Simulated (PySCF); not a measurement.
The aim was a calculation of C₄H₉Cl₂Sn (SMILES CCC[CH2][Sn]([Cl])[Cl]), doublet, geometry from GFN2-xTB (such geometries of metal compounds can be far from the true shape) (the spin is typed, not shown lowest) (all electrons, no relativity) with M06L/STO-3G run with PySCF.

The PySCF input:
```python
from pyscf import gto, scf, dft

mol = gto.M(
    atom='''
Sn    0.81022789    0.72105670    0.28106262
C     0.15719912   -1.48779757   -0.76240123
C    -0.58408643   -1.26538112   -2.03383495
C    -1.10781266   -2.59526695   -2.62359963
C    -2.21520923   -3.21874497   -1.78679294
H     1.09432883   -2.02572516   -0.86378185
H    -0.44152109   -1.84172039    0.06901036
H    -1.43877210   -0.60732449   -1.86604510
H     0.06972827   -0.80625581   -2.77927225
H    -1.48975664   -2.38203456   -3.62402429
H    -0.27672459   -3.29665598   -2.72238262
H    -3.02007898   -2.50508840   -1.62748533
H    -1.84433898   -3.54193412   -0.81791744
H    -1.84433898   -3.54193412   -0.81791744
H    -2.62327716   -4.08686303   -2.29969426
Cl    0.76106071    0.18939230    2.61740253
Cl   -1.23409172    1.95436718    0.07190539
''',
    basis='sto-3g',
    spin=1,
    verbose=3,
)

mf = dft.UKS(mol)
mf.xc = 'm06l'
mf.kernel()
mf.analyze()
```

What the program printed (banner, timings and long lists left out):

```
Traceback (most recent call last):
  File "input.py", line 3, in <module>
  File "site-packages/pyscf/gto/mole.py", line 119, in M
  File "site-packages/pyscf/gto/mole.py", line 2604, in build
  File "site-packages/pyscf/gto/mole.py", line 2392, in nelec
RuntimeError: Electron number 118 and spin 1 are not consistent
Note mol.spin = 2S = Nalpha - Nbeta, not 2S+1
```

Q: Diagnose this run.

A: The line of atom 13 was pasted twice. The run stops with an error: `RuntimeError: Electron number 118 and spin 1 are not consistent`. Mend: delete the second copy.
```diff
-H    -1.84433898   -3.54193412   -0.81791744
```
The mended run converges to -7031.85427 Eh.
